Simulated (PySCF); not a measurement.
C$_{5}$H$_{13}$AlO, charge -1, doublet, at a GFN2-xTB geometry (such geometries of metal compounds can be far from the true shape) (a state made from the parent by changing its charge; the spin is typed, not shown lowest) (in this run its highest filled SCF level lies above zero, so its values depend strongly on the basis, on diffuse functions most of all). Base run: DF-R2SCAN/6-31G (PySCF).

PySCF was given this input:
```python
from pyscf import gto, scf, dft

mol = gto.Mole()
mol.atom = '''
    Al    0.588345    0.299312    1.328476
    C    -1.025172   -0.536129    2.432823
    H    -0.952250   -1.631377    2.514470
    H    -2.045794   -0.333876    2.073930
    H    -0.995603   -0.162865    3.465777
    C     0.044238    2.354113    1.270035
    H     0.751349    2.955583    0.678584
    H     0.079685    2.774095    2.284659
    H    -0.954331    2.604601    0.880587
    O     0.611741   -0.352680   -0.272316
    C     0.414346   -0.788177   -1.557290
    C     0.180179    0.393653   -2.509520
    C    -0.771039   -1.761235   -1.633848
    H     1.321691   -1.329844   -1.904557
    H    -0.706852    0.933341   -2.187574
    H     0.052038    0.053617   -3.538497
    H     1.027812    1.072853   -2.456694
    H    -0.596098   -2.595444   -0.958659
    H    -1.670688   -1.245031   -1.308328
    H    -0.908687   -2.138619   -2.648563
'''
mol.basis = '6-31g'
mol.charge = -1
mol.spin = 1
mol.verbose = 3
mol.build()

mf = dft.UKS(mol)
mf.xc = 'r2scan'
mf = mf.density_fit(auxbasis='def2-universal-jkfit')
mf.kernel()
```

Each row names what was changed in the base input (with any setting that the change needs).

```csv
change,ΔE vs base (kcal/mol),<S^2>,SCF cycles,outcome
base,0.000,0.751,11,converged
charge = 0; multiplicity = 3,65.4,2.007,14,converged
charge = 1; multiplicity = 2,201.3,0.767,14,converged
charge = -1; multiplicity = 4,133.3,3.758,39,converged
charge = 0; multiplicity = 1,17.44,0.000,12,converged
charge = 0; multiplicity = 3; reference = restricted open-shell,66.5,2.000,15,converged
charge = -1; multiplicity = 6; reference = restricted open-shell,-,-,50,not converged
reference = restricted open-shell,0.246,0.750,11,converged
charge = -1; multiplicity = 6,294.1,8.763,22,converged
charge = -2; multiplicity = 1,129.2,0.000,12,converged
```

Open shells are given as the SCF converged; they aren't shown to be the lowest states, and a large step between rows can be another state.

All states are at the same geometry, so the differences are vertical. Another spin state of an ion may lie lower. Anions depend strongly on diffuse functions, and one that lies above the neutral species isn't bound at this level. A row whose <S^2> is well above S(S+1) is a mixture of spin states.
